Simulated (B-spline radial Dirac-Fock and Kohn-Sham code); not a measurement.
The computed values come from a B-spline atomic structure program: one-electron (LDA, Dirac) transition rates at Dirac-Fock energies. Free neutral atoms.

Question: Order these holes by fluorescence yield, smallest first.
A. Nd M4 (3d3/2)
B. Sr L2 (2p1/2)
C. Bi L3 (2p3/2)
D. Mc K (1s)
E. Tc L3 (2p3/2)

Answer: A (0.00329), B (0.0250), E (0.0408), C (0.350), D (0.983).

Question: Order these holes by natural width, smallest first.
A. Hg K (1s)
B. Br M4 (3d3/2)
C. Fl M4 (3d3/2)
D. Re L3 (2p3/2)
E. Hf M4 (3d3/2)

Answer: B (0.0777 eV), E (2.37 eV), D (4.95 eV), C (7.00 eV), A (53.1 eV).
